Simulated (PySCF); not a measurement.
TiCp*Cl3, C10H15Cl3Ti (singlet state).
Structure used (PBE0-D3(BJ)/def2-SVP), in Å, numbered top down from 1:
```
atom  x, y, z in Å
Ti1    0.0934    0.0017   -1.6547
C2    -1.5279   -2.2424    0.3685
C3    -0.6955   -1.0092    0.3058
C4     0.7275   -0.9534    0.3595
C5     1.6450   -2.1299    0.3568
C6     1.1146    0.4198    0.4092
C7     2.5009    0.9399    0.5748
C8    -0.0667    1.2104    0.3434
C9    -0.1242    2.6985    0.4044
C10   -1.1852    0.3268    0.2629
C11   -2.6193    0.7259    0.1738
H12   -1.7750   -2.4690    1.4192
H13   -1.0025   -3.1087   -0.0533
H14   -2.4683   -2.1259   -0.1857
H15    2.6306   -1.8642   -0.0473
H16    1.2426   -2.9443   -0.2622
H17    1.7874   -2.5212    1.3777
H18    2.6261    1.9183    0.0919
H19    2.7316    1.0593    1.6465
H20    3.2429    0.2594    0.1379
H21    0.7630    3.1569   -0.0531
H22   -0.1737    3.0335    1.4540
H23   -1.0051    3.0876   -0.1217
H24   -2.7312    1.7003   -0.3192
H25   -3.0677    0.7947    1.1788
H26   -3.2021   -0.0057   -0.4030
Cl27   2.1553   -0.0055   -2.4651
Cl28  -0.8772    1.7396   -2.6289
Cl29  -0.8587   -1.7353   -2.6405
```

The closed-shell ground state was solved at several levels (PySCF, density fitting, gas phase, non-relativistic).

```csv
level,basis functions,total energy (Eh),HOMO (eV),LUMO (eV),gap (eV),dipole (D)
PBE0/pcSseg-1 (pcSseg-2 on Ti),390,-2619.2224,-7.24,-2.48,4.76,5.88
B3LYP/pcSseg-1 (pcSseg-2 on Ti),390,-2620.4148,-7.00,-2.69,4.31,5.77
wB97X-D/def2-SVPD,435,-2619.5088,-9.00,-0.86,8.14,6.09
```

Problem. What might PBE/pcSseg-1 (pcSseg-2 on Ti) (390 basis functions) give for the same quantities?

Solution. Total energy -2619.0633 Eh, HOMO -6.13 eV, LUMO -3.34 eV, gap 2.79 eV, dipole 5.39 D.

Problem. Over all these levels, which gives the widest orbital gap and which the narrowest?

Solution. wB97X-D/def2-SVPD (range-separated hybrid) has the widest, 8.14 eV, and PBE/pcSseg-1 (pcSseg-2 on Ti) (GGA) the narrowest, 2.79 eV. Functional and basis both differ between the two, so the spread mixes both effects.

Problem. In the pcSseg-1 (pcSseg-2 on Ti) basis, how does the gap go with the fixed share of exact exchange?

Solution. PBE (0 %) 2.79 eV; B3LYP (20 %) 4.31 eV; PBE0 (25 %) 4.76 eV. Each rise in the share widens the gap here.

Problem. How far do the dipole and the HOMO energy spread over the levels?

Solution. The dipole runs from 5.39 to 6.09 D (mean 5.78 D) and the HOMO from -9.00 to -6.13 eV.

wB97X-D is run here without its empirical dispersion term; that term would change no orbital, density or response property at a fixed geometry.

Wall-clock times with 29 atoms in the input: B3LYP/pcSseg-1 Ti:pcSseg-2 NMR shielding, 1.9 min; PBE/pcSseg-1 Ti:pcSseg-2 NMR shielding, 2.2 min; PBE0/pcSseg-1 Ti:pcSseg-2 NMR shielding, 2.4 min; TDDFT wB97X-D/def2-SVPD, 4.1 min. They ran on 2 threads of Intel Xeon 6975P-C. The times give a sense of scale, and aren't a controlled comparison. The hosts were shared with other jobs, which can slow a run.
